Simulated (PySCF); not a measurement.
C3H6N2O2Si.
SMILES: `n1coc(c1)O[SiH2]N`

Method: TDDFT wB97X-D/def2-SVPD, vertical, gas phase, core orbitals frozen in the response in PySCF. Geometry: GFN2-xTB, one conformer, isolated molecule. Torsions of this conformer, `[NH2:1][SiH2:2][O:3][c:4]1[cH:5][n:6][cH:7][o:8]1`: N1–Si2–O3–C4 -176°, Si2–O3–C4–C5 -178°, H–N1–Si2–O3 -32°, H–N1–Si2–O3 -175°.

Question: Predict the UV-vis stick spectrum at this level.

Answer: 

| state | E (eV) | λ (nm) | f | main configurations (H = HOMO, L = LUMO) |
| --- | --- | --- | --- | --- |
| S1 | 5.97 | 207.8 | 0.221 | H→L+1 (96%) |
| S2 | 6.19 | 200.4 | 0.0031 | H→L+2 (76%), H→L (14%) |
| S3 | 6.66 | 186.3 | 0.021 | H-1→L (93%) |
| S4 | 6.68 | 185.6 | 0.0044 | H-2→L+1 (94%) |
| S5 | 6.79 | 182.5 | 0.0073 | H→L (72%), H→L+2 (11%) |
| S6 | 7.19 | 172.6 | 0.039 | H→L+3 (68%), H→L+5 (14%) |
| S7 | 7.24 | 171.2 | 0.0084 | H-1→L+2 (73%), H-1→L+3 (14%) |
| S8 | 7.29 | 170.1 | 0.124 | H→L+5 (65%), H→L+3 (13%), H-3→L+1 (8%) |

Triplets (Tamm–Dancoff): T1 4.12 eV, H→L+1 (91%); T2 5.48 eV, H→L+5 (74%); T3 5.96 eV, H-2→L+1 (84%), H-2→L+5 (10%).

The lowest singlet lies at 5.97 eV (208 nm, ultraviolet) and is strong; its leading configuration is HOMO→LUMO+1 (96%). The lowest level is also the most intense of those listed (f = 0.221). Löwdin shares by element: HOMO carbon 64%, oxygen 16% or more (atoms not listed hold the other 20%); LUMO silicon 42%, hydrogen 22% or more, nitrogen 10% or more (atoms not listed hold the other 26%). Weighted by f, the mean energy of these states is 6.54 eV. The oscillator strengths of these states sum to 0.428; summed over the whole spectrum of an exact calculation they would give the number of electrons, 68 (Thomas–Reiche–Kuhn). Of the 8 states listed, 4 reach f = 0.01 and none stays under 0.0005. The window holds the lowest 8 singlets.

Timing: the TDDFT wB97X-D/def2-SVPD run behind this (14 atoms in its input) took 80 s of wall time on one thread of Arm Neoverse N1, with a peak memory of 0.9 GiB. The host was shared, so the time is rough.
